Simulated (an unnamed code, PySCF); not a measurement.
Caution: the restricted solution is unstable towards spin-unrestricted or complex orbitals, so a lower solution exists and this singlet may not be the ground state. This singlet is an excited state, 0.32 eV above the relaxed triplet at the level frozen-core CCSD(T)/6-31g // B3LYP-D3(BJ)/def2-TZVP (unnamed code).

# C$_{5}$H$_{5}$, SMILES `C1=C[CH+]C=C1` (excited singlet) (charge 1, multiplicity 1)

Level of theory: PBE-D3(BJ)/def2-TZVP // B3LYP-D3(BJ)/def2-TZVP run with PySCF.

- HOMO = -12.10 eV
- HOMO–LUMO gap = 0.45 eV
- LUMO = -11.65 eV
- total energy = -192.9630 Ha
- cost = very roughly 29 core-seconds

```xyz
10

C     -1.0060    -0.6816     0.1077
C     -1.0565     0.6581     0.0383
C      0.3111     1.1089    -0.0822
C      1.2422     0.0039    -0.0873
C      0.5031    -1.1111     0.0252
H     -1.8254    -1.3800     0.2032
H     -1.9237     1.2969     0.0643
H      0.6037     2.1519    -0.1595
H      2.3131     0.0912    -0.1672
H      0.8385    -2.1381     0.0576
```
Charge +1, spin multiplicity 1.
